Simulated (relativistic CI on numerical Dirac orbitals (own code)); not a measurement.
## Fr35+: q coefficients and field-shift factors

These numbers are calculated, not measured: Dirac-Coulomb-Breit CI, orbitals from a KLI potential per configuration, derivatives by finite differences, unscaled Slater integrals, QED left out (own radial code, finite nucleus).

Configurations in the expansion (outside the closed core [Kr] 4d10): 4f6, 4f5 5s, 4f4 5s2. Levels of other configurations are missing.

With x = (α/α₀)² − 1 an excitation energy changes as ω = ω₀ + qx; K = 2q/ω₀ is the relative enhancement. Terms are leading LS components, so labels can repeat. The field-shift factor is F = δν/δ⟨r²⟩ for the transition from the lowest level.

Lowest level 4f6 5D_0.

| Level | ω₀ (cm⁻¹) | q (cm⁻¹) | F (GHz/fm²) |
| --- | --- | --- | --- |
| 4f6 5D_1 | 44058.9 | 70950 | 5.24 |
| 4f6 7F_2 | 74417.0 | 106100 | 7.99 |
| 4f6 7F_3 | 94006.5 | 118900 | 9.15 |
| 4f6 5G_6 | 100851.3 | 72240 | 6.38 |
| 4f6 7F_4 | 107577.4 | 124100 | 9.73 |
| 4f6 7F_0 | 112637.7 | 132000 | 10.3 |
| 4f6 7F_5 | 114486.5 | 118800 | 9.53 |
| 4f6 7F_6 | 139423.1 | 135200 | 11 |
| 4f6 3F_2 | 146834.8 | 98030 | 8.72 |
| 4f6 7F_1 | 147218.1 | 151400 | 12.1 |
| 4f6 3G_3 | 155778.7 | 108500 | 9.54 |
| 4f6 5L_7 | 165503.0 | 129600 | 11.1 |
| 4f6 3H_4 | 166030.9 | 117300 | 10.3 |

At this charge energies of transitions that change n are usually good to better than 1 %, and those within a shell (Δn = 0) to a few per cent. Terms inside the open d or f shell come out 10 to 20 % too wide with unscaled integrals.

Which transition from the lowest level has the largest |K|?

4f6 5D_1 at 44058.9 cm⁻¹, K = 3.22.
